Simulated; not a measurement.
F$_{6}$In$_{2}$, charge +1, doublet, at a GFN2-xTB geometry of the parent state (such geometries of metal compounds can be far from the true shape) (a state made from the parent by changing its charge; the spin is typed, not shown lowest) (core potentials on In); B3LYP/def2-SVP.

The program was given this input:
Input:
```yaml
crystal:
  periodic: [false, false, false]
  atoms:
    - {symbol: In, position_ang: [1.74099169, -0.01457952, -0.01075357]}
    - {symbol: In, position_ang: [-1.74099169, 0.01457952, 0.01075357]}
    - {symbol: F, position_ang: [0.01100929, 1.31810804, -0.00467725]}
    - {symbol: F, position_ang: [2.57153792, 0.70450355, 1.59715992]}
    - {symbol: F, position_ang: [2.53945477, -0.74730434, -1.62872896]}
    - {symbol: F, position_ang: [-0.01100929, -1.31810804, 0.00467725]}
    - {symbol: F, position_ang: [-2.55148641, -0.69320596, 1.63384055]}
    - {symbol: F, position_ang: [-2.55950628, 0.73600675, -1.60227151]}
basis:
  gaussian:
    orbitals: def2-SVP
hamiltonian:
  xc: b3lyp
total_charge: 1
magnetization: {spin_polarized: true, initial_magnetization: 1}
```

It wrote (shortened):

```
Functional definition: B3LYP
1434 factors; integrals over basis functions are off by at most 4.0e-4 eV
mean field evaluation 1: about -26613.0376 eV, gradient 7.4e1 eV
mean field evaluation 2: about -26562.1232 eV, gradient 1.4e2 eV
mean field evaluation 4: about -26631.0371 eV, gradient 9.5e0 eV
mean field evaluation 8: about -26631.4210 eV, gradient 5.4e-1 eV
mean field evaluation 16: about -26631.4287 eV, gradient 9.3e-2 eV
mean field evaluation 32: about -26631.4484 eV, gradient 1.1e-5 eV
mean field evaluation 64: about -26631.4404 eV, gradient 4.3e-4 eV
mean field evaluation 96: about -26631.3889 eV, gradient 1.6e0 eV
mean field evaluation 128: about -26631.4340 eV, gradient 1.8e-1 eV
mean field evaluation 160: about -26631.4169 eV, gradient 2.3e0 eV
mean field -26631.44838673 eV, -978.6876767683 hartree, gradient 2.1e-6 eV, S^2 0.756455; 9 other end points of the search recorded, 0 dependent functions left out
reference -26631.44872026 eV, -978.6876890253 hartree; 48, 47 occupied and 88, 89 virtual orbitals, 1434 factors
Total energy: -26631.44872026 eV, -978.6876890253 hartree
```
